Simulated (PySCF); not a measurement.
BeCl (SMILES [Be+][Cl]), charge +1, singlet, geometry from GFN2-xTB (such geometries of metal compounds can be far from the true shape).

PySCF was given this input:
```python
from pyscf import gto, scf, dft

mol = gto.M(
    atom='''
Be   -0.000000   -0.000000   -1.345505
Cl    0.000000    0.000000    0.316589
''',
    basis='sto-3g',
    charge=1,
    spin=0,
    verbose=4,
)

mf = dft.RKS(mol)
mf.xc = 'pbe'
mf.kernel()
```

Problem. What is the computed HOMO energy (PySCF with PBE/STO-3G)?

Solution. -15.23 eV

Problem. Estimate the number of basis functions that PBE/STO-3G returns for this input.

Solution. 14

Problem. Predict the HOMO-LUMO gap from PBE/STO-3G.

Solution. 3.74 eV

Problem. Predict the total energy from PBE/STO-3G.

Solution. -469.2056 Eh
